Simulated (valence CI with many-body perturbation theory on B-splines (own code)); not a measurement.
Values are calculated unless marked as measured or tabulated.
## Ladder of approximations for Mt⁶⁺

Method: relativistic CI+MBPT: three valence electrons over a frozen Dirac-Fock core [Rn] 5f14, radial functions for each j: 9 s, 9 p, 10 d, 8 f, 5 g, 3 h, 1 i, with the one-electron correlation potential Σ1, the two-electron term Σ2, the three-electron term Σ3, Breit, model QED; selected CI, second order for the rest, scaled by the run's own slope (own B-spline code, finite nucleus).

No measured levels were compared; by estimate terms of the open shell hold to 2 to 4 % of their energy, and close levels can change places; different configurations can be misplaced against each other by 1,000 to 8,000 cm⁻¹. Core correlation moves these levels by up to 18000 cm⁻¹, and in measured spectra 5 to 20 % of such shifts remained as error; rates that hang on mixing are uncertain with them. The start configuration was taken from a lighter ion of the sequence.

Each rung adds one term. CI alone is the Dirac-Coulomb CI over the frozen core; QED comes last and gives the full result, which names the levels. Energies are above (6d3/2^3) J=3/2 on the same rung, in cm⁻¹. A blank means that the level has no clear partner on that rung.

Levels are named by their leading jj configuration (3d3/2^4 stands for four electrons in 3d with j = 3/2), which in mixed levels can hold well under half, so a name can repeat and another be missing. Letters in brackets count levels of one name in rising energy.

| Level | CI alone | + Σ1 | + Σ2 | + Σ3 | + Breit | Full |
| --- | --- | --- | --- | --- | --- | --- |
| (6d3/2^2 6d5/2) J=5/2 [a] | 16613 | 18810 | 19040 | 19046 | 18756 | 18816 |
| (6d3/2^2 6d5/2) J=3/2 | 21694 | 23803 | 24060 | 24127 | 23865 | 23933 |
| (6d3/2^2 6d5/2) J=7/2 | 23635 | 26127 | 26523 | 26514 | 26190 | 26258 |
| (6d3/2^2 6d5/2) J=1/2 | 24986 | 27197 | 27437 | 27516 | 27246 | 27324 |
| (6d3/2^2 6d5/2) J=9/2 | 25450 | 27797 | 28192 | 28179 | 27874 | 27937 |
| (6d3/2^2 6d5/2) J=5/2 [b] | 39589 | 42589 | 43116 | 43103 | 42742 | 42837 |
| (6d3/2 6d5/2^2) J=7/2 [a] | 40821 | 45180 | 46060 | 46051 | 45486 | 45614 |
| (6d3/2 6d5/2^2) J=9/2 | 43901 | 48473 | 49168 | 49179 | 48578 | 48707 |
| (6d3/2 6d5/2^2) J=3/2 [a] | 46191 | 50511 | 51800 | 51808 | 51284 | 51457 |
| (6d3/2 6d5/2^2) J=1/2 | 46332 | 50812 | 51899 | 51986 | 51441 | 51617 |
| (6d3/2 6d5/2^2) J=11/2 | 52142 | 56804 | 57468 | 57453 | 56850 | 56980 |
| (6d3/2 6d5/2^2) J=5/2 [a] | 54025 | 58166 | 58618 | 58546 | 58036 | 58177 |
| (6d3/2 6d5/2^2) J=5/2 [b] | 52642 | 56643 | 58545 | 58622 | 58224 | 58512 |
| (6d3/2 6d5/2^2) J=7/2 [b] | 57984 | 62547 | 63333 | 63335 | 62777 | 62940 |
| (6d3/2^2 7s) J=3/2 | 57878 | 60206 | 63899 | 64045 | 64266 | 65057 |
| (6d3/2 6d5/2^2) J=3/2 [b] | 64106 | 69818 | 72252 | 72310 | 71641 | 71874 |
| (6d3/2^2 7s) J=5/2 | 64615 | 67766 | 71247 | 71293 | 71343 | 72031 |
| (6d5/2^3) J=9/2 | 66454 | 73201 | 74736 | 74737 | 73871 | 74090 |
| (6d3/2^2 7s) J=1/2 | 76803 | 79423 | 83312 | 83440 | 83657 | 84483 |
| (6d5/2^3) J=3/2 | 80721 | 86529 | 87975 | 87905 | 87204 | 87416 |
| (6d3/2 6d5/2 7s) J=7/2 [a] | 78980 | 83406 | 87869 | 88016 | 87974 | 88868 |
| (6d5/2^3) J=5/2 | 83538 |  | 92419 | 92446 | 91800 | 92151 |
| (6d3/2 6d5/2 7s) J=5/2 [a] | 85265 |  | 93927 | 94002 | 93986 | 94838 |
| (6d3/2 6d5/2 7s) J=3/2 [a] | 88522 | 92921 | 97010 | 97157 | 97136 | 98028 |
| (6d3/2 6d5/2 7s) J=9/2 | 89158 | 94146 | 98844 | 98933 | 98819 | 99715 |
| (6d3/2 6d5/2 7s) J=5/2 [b] | 94085 | 99207 | 103256 | 103248 | 103045 | 103786 |
| (6d3/2 6d5/2 7s) J=3/2 [b] | 97030 | 101780 | 106541 | 106550 | 106482 | 107348 |
| (6d3/2 6d5/2 7s) J=7/2 [b] | 98344 | 102931 | 107283 | 107313 | 107253 | 108104 |
| (6d3/2 6d5/2 7s) J=1/2 | 105283 | 109658 | 114174 | 114089 | 114062 | 114860 |
| (6d5/2^2 7s) J=9/2 | 109323 | 115625 | 120454 | 120483 | 120194 | 121138 |
| (6d5/2^2 7s) J=5/2 | 113995 | 120777 | 126172 | 126202 | 125856 | 126802 |

Q: How does the ionisation energy move along the ladder, and which term matters most?

A: CI alone 78.417, + Σ1 80.158, + Σ2 80.861, + Σ3 80.855, + Breit 80.821, + QED 80.841 eV. The largest step is Σ1, 1.741 eV.

Cost: the calculation behind this took 2.9 min (wall time) on one thread of Intel Xeon at 2.3 GHz. The host was shared with other jobs, which can slow a run.
